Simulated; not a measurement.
Worked example: KCl + CBr2F2 → KF + CBr2ClF

Species: KCl, singlet; CBr2F2 (dibromodifluoromethane) `FC(F)(Br)Br`, singlet; KF, singlet; CBr2ClF (dibromochlorofluoromethane) `FC(Cl)(Br)Br`, singlet. The partners trade Cl for F: K–Cl and C–F bonds give way to K–F and C–Cl.

Shapes, held fixed at every level: PBE0-D4/def2-TZVP. Programs: an electronic-structure code. The zero-point and thermal change to 298 K, harmonic and unscaled (PBE0-D4/def2-TZVP), is -3.2 kJ/mol.

At CCSD(T)/def2-TZVPP; 1 Eh = 2625.50 kJ/mol:

| species | energy (Eh) |
| --- | --- |
| KCl | -1059.140278 |
| CBr2F2 | -5382.913511 |
| KF | -699.121774 |
| CBr2ClF | -5742.890753 |

Task: Work out ΔH(298 K) of the reaction at this level.

Result: 
1. Products less reactants: (-699.121774) + (-5742.890753) − [(-1059.140278) + (-5382.913511)] = 0.041262 Eh = +108.3 kJ/mol.
2. With the thermal change: +108.3 + (-3.2) = +105.1 kJ/mol.

Other levels give +92.5 (MP2/def2-TZVPP) to +118.5 kJ/mol (CCSD(T)/def2-SVP). No measured value is set beside it here. Relativity is left out for Br. Outer-core shells of Br, K are correlated in most correlated rows, in sets that cover them unevenly.

Cost: 24 timed runs behind this (inputs of 2 to 5 atoms) took 0.25 s to 1.9 min of wall time each (median 2.9 s), on 2 to 4 threads of AMD EPYC 7R13 or Intel Xeon at 2.6 GHz (where recorded). Some hosts were shared, and the program was a development build.
